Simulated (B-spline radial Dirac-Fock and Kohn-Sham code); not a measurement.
**Neutral radium: differential elastic cross section for electrons at 200 eV**

Level of theory: relativistic (Dirac) partial waves in the static field of the Dirac-Fock atom with Furness-McCarthy exchange, without polarisation or absorption potentials; a radial atomic solver. Below a few hundred eV the neglected polarisation potential matters, most of all at small angles.

```
θ (°)  dσ/dΩ (a₀²/sr)  Sherman function
    0             252             0.000
    1             246             0.000
    2             230            -0.001
    3             205            -0.002
    5             146            -0.003
    7            92.0            -0.005
   10            42.7            -0.008
   15            18.8             0.000
   20            14.3             0.022
   25            10.8             0.044
   30            6.93             0.070
   40            1.38             0.123
   50           0.888            -0.211
   60            1.89            -0.149
   70            1.54            -0.094
   80           0.639             0.031
   90           0.262             0.323
  100           0.188             0.262
  110           0.110            -0.175
  120           0.234            -0.274
  130           0.485            -0.141
  140           0.407            -0.106
  150          0.0646            -0.160
  160           0.105             0.109
  170           0.674             0.020
  180            1.04             0.000
```

The total elastic cross section is 30.2 a₀², the first transport cross section 6.58 a₀² and the second, weighted with (3/2) sin²θ, 10.8 a₀². The mean deflection is ⟨1 − cos θ⟩ = 0.218, and 5.3 % of the collisions scatter beyond 90°.

On this grid of angles the cross section has minima near 50°, 110°, 150°, from interference among the few low partial waves with large phase shifts.

Values without a named source are computed, but for edge energies of neutral atoms, which are taken from tables.
